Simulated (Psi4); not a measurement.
The aim was a calculation of C₄H₁₀Cd, charge +1, doublet, at a GFN2-xTB geometry (such geometries of metal compounds can be far from the true shape) (a state made from the parent by changing its charge; the spin is typed, not shown lowest) (all electrons, no relativity) with MN15/3-21G in Psi4.

Psi4 was given this input:
```
memory 2 GB

molecule mol {
1 2
Cd   -0.56124709   -0.26260900   -0.18282574
C    -0.02912920   -0.97170162    1.92626067
C     1.41263543   -0.64102404    2.15316076
H    -0.23772438   -2.04147725    1.91678320
H    -0.71471305   -0.41469871    2.56694675
H     1.60585976    0.43546249    2.11353391
H     2.07666451   -1.17670047    1.46784820
H     1.68261307   -0.96754256    3.16451814
C     0.20965072    1.11002834   -1.84271820
C     1.35659137    1.88554866   -1.27466054
H    -0.65068224    1.72654552   -2.10422473
H     0.49469293    0.42448846   -2.64203515
H     2.19128732    1.24176146   -0.98049018
H     1.22052239    2.17497387   -0.90008591
H     1.73915685    2.55156922   -2.05722865
}

set {
  basis 3-21g
  reference uks
  scf_type pk
}

energy('mn15')
print_variables()
```

What the program printed (banner, timings and long lists left out):

```
   => Loading Basis Set <=

    Name: 3-21G
    Role: ORBITAL
    Keyword: BASIS

         ---------------------------------------------------------
                                   SCF
               by Justin Turney, Rob Parrish, Andy Simmonett
                          and Daniel G. A. Smith
                              UKS Reference
         ---------------------------------------------------------

  ==> Geometry <==

    Molecular point group: c1
    Full point group: C1

    Geometry (in Angstrom), charge = 1, multiplicity = 2:

       Center              X                  Y                   Z               Mass
    ------------   -----------------  -----------------  -----------------  -----------------
         CD          -0.450481414405    -0.208344435129    -0.143783950549   113.903365090000
         C            0.081636475595    -0.917437055129     1.965302459451    12.000000000000
         C            1.523401105595    -0.586759475129     2.192202549451    12.000000000000
         H           -0.126958704405    -1.987212685129     1.955824989451     1.007825032230
         H           -0.603947374405    -0.360434145129     2.605988539451     1.007825032230
         H            1.716625435595     0.489727054871     2.152575699451     1.007825032230
         H            2.187430185595    -1.122435905129     1.506889989451     1.007825032230
         H            1.793378745595    -0.913277995129     3.203559929451     1.007825032230
         C            0.320416395595     1.164292904871    -1.803676410549    12.000000000000
         C            1.467357045595     1.939813224871    -1.235618750549    12.000000000000
         H           -0.539916564405     1.780810084871    -2.065182940549     1.007825032230
         H            0.605458605595     0.478753024871    -2.602993360549     1.007825032230
         H            2.302052995595     1.296026024871    -0.941448390549     1.007825032230
         H            1.331288065595     2.229238434871    -0.861044120549     1.007825032230
         H            1.849922525595     2.605833784871    -2.018186860549     1.007825032230

  Running in c1 symmetry.

  Rotational constants: A =      0.12426  B =      0.05917  C =      0.04150 [cm^-1]
  Rotational constants: A =   3725.25777  B =   1773.74140  C =   1244.06692 [MHz]
  Nuclear repulsion =  424.773695958144287

  Charge       = 1
  Multiplicity = 2
  Electrons    = 81
  Nalpha       = 41
  Nbeta        = 40

  ==> Algorithm <==

[...]
      Ntotal   =   80.9999463370 ; deviation = -5.366e-05

   @Spin Contamination Metric:   3.512602340E-02
   @S^2 Expected:                7.500000000E-01
   @S^2 Observed:                7.851260234E-01
   @S   Expected:                5.000000000E-01
   @S   Observed:                5.000000000E-01

    Orbital Energies [Eh]
    ---------------------

    Alpha Occupied:

[...]
    Alpha Virtual:

[...]
    Beta Occupied:

[...]
      40A     -0.453682

    Beta Virtual:

[...]
      95A    204.230874

    Final Occupation by Irrep:
              A
    DOCC [    40 ]
    SOCC [     1 ]
    NA   [    41 ]
    NB   [    40 ]

  @UKS Final Energy: -5598.90272689306039

   => Energetics <=

    Nuclear Repulsion Energy =            424.7736959581442875
    One-Electron Energy =               -8554.9759521121231955
    Two-Electron Energy =                2631.4578882449995945
    DFT Exchange-Correlation Energy =    -100.1583589840811612
    Empirical Dispersion Energy =           0.0000000000000000
    VV10 Nonlocal Energy =                  0.0000000000000000
    Total Energy =                      -5598.9027268930603896

  UHF NO Occupations:
  HONO-2 :   39  A 1.9998435
  HONO-1 :   40  A 1.9831519
  HONO-0 :   41  A 1.0000000
  LUNO+0 :   42  A 0.0168481
  LUNO+1 :   43  A 0.0001565
  LUNO+2 :   44  A 0.0001489
  LUNO+3 :   45  A 0.0001128

Computation Completed

Properties will be evaluated at   0.000000,   0.000000,   0.000000 [a0]

Properties computed using the SCF density matrix

 Multipole Moments:

 ------------------------------------------------------------------------------------
     Multipole            Electronic (a.u.)      Nuclear  (a.u.)        Total (a.u.)
 ------------------------------------------------------------------------------------

 L = 1.  Multiply by 2.5417464519 to convert [e a0] to [Debye]
 Dipole X            :        -17.3138705           17.4782511            0.1643806
 Dipole Y            :         -7.7385153            7.7402282            0.0017129
 Dipole Z            :         -5.1357792            5.1846770            0.0488978
 Magnitude           :                                                    0.1715077

 ------------------------------------------------------------------------------------

  Variable Map:
  ----------------------------------------------------------------------------
[...]
  Array Variable Map:
  ----------------------------------------------------------------------------
[...]
[...]
```

Q: Why isn't this the intended calculation, and what should change?

A: Atom 14 was placed far too close to atom 10. The run ends without an error, but with the wrong result: -5598.90273 Eh against -5599.89873 Eh for the correct input (625.0 kcal/mol). Signs: nuclear repulsion 424.77 Eh in place of 420.31 Eh. Mend: move it back to a bonding distance.
```diff
 1 2
-Cd   -0.56124709   -0.26260900   -0.18282574
-C    -0.02912920   -0.97170162    1.92626067
-C     1.41263543   -0.64102404    2.15316076
-H    -0.23772438   -2.04147725    1.91678320
-H    -0.71471305   -0.41469871    2.56694675
-H     1.60585976    0.43546249    2.11353391
-H     2.07666451   -1.17670047    1.46784820
-H     1.68261307   -0.96754256    3.16451814
-C     0.20965072    1.11002834   -1.84271820
-C     1.35659137    1.88554866   -1.27466054
-H    -0.65068224    1.72654552   -2.10422473
-H     0.49469293    0.42448846   -2.64203515
-H     2.19128732    1.24176146   -0.98049018
-H     1.22052239    2.17497387   -0.90008591
-H     1.73915685    2.55156922   -2.05722865
+Cd   -0.561247   -0.262609   -0.182826
+C    -0.029129   -0.971702    1.926261
+C     1.412635   -0.641024    2.153161
+H    -0.237724   -2.041477    1.916783
+H    -0.714713   -0.414699    2.566947
+H     1.605860    0.435462    2.113534
+H     2.076665   -1.176700    1.467848
+H     1.682613   -0.967543    3.164518
+C     0.209651    1.110028   -1.842718
+C     1.356591    1.885549   -1.274661
+H    -0.650682    1.726546   -2.104225
+H     0.494693    0.424488   -2.642035
+H     2.191287    1.241761   -0.980490
+H     1.054216    2.528716   -0.442272
+H     1.739157    2.551569   -2.057229
 }
```
